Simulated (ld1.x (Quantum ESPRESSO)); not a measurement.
potassium: TM pseudisation with BLYP, scalar-relativistic reference atom.

ld1.x (Quantum ESPRESSO) 7.5 input, shortened:

```
&input
   title='K', zed=19., rel=1, dft='BLYP', iswitch=3,
   config='[Ar] 3d-2 4s1 4p0'
 /
 &inputp
   pseudotype=2, tm=.true., lloc=-1, rcloc=3.20,
   nlcc=.true., rcore=1.95
 /
3
4S  1  0   1.00   0.00  3.30  3.30  0.0
4P  2  1   0.00   0.00  4.20  4.20  0.0
3D  3  2  -2.00   0.01  4.10  4.10  0.0
 &test
   configts(1)='4s1 4p0'
 /
```

All-electron outer shells of the reference configuration (BLYP, scalar-relativistic, ld1.x):

| shell | level (eV) | outermost node (bohr) | outermost maximum (bohr) |
| --- | --- | --- | --- |
| 3s | -35.06 | 0.48 | 1.07 |
| 3p | -18.57 | 0.45 | 1.15 |
| 4s | -2.24 | 1.59 | 3.98 |
| 4p | -0.69 | 1.88 | 5.86 |

What the tests gave:

| Item | Value |
| --- | --- |
| Cutoffs needed | 6 Ry and 6 Ry (the cutoffs (Ry, on a coarse ladder) from which the occupation-weighted sum of valence levels, in a spherical-Bessel basis at the reference potential, stays within 10 and 1 mRy of its value at 400 Ry) |
| Ghost test | no extra level below or beside the all-electron valence levels (s, p, d, f tested) (spherical-Bessel basis up to 400 Ry, 20 bohr box) |
| Largest excitation error | -4.7 meV (all-electron minus pseudo) for 4s0 4p1, out of 2 test configurations |

Generation and tests took about 0.51 s on one core of a shared server CPU.
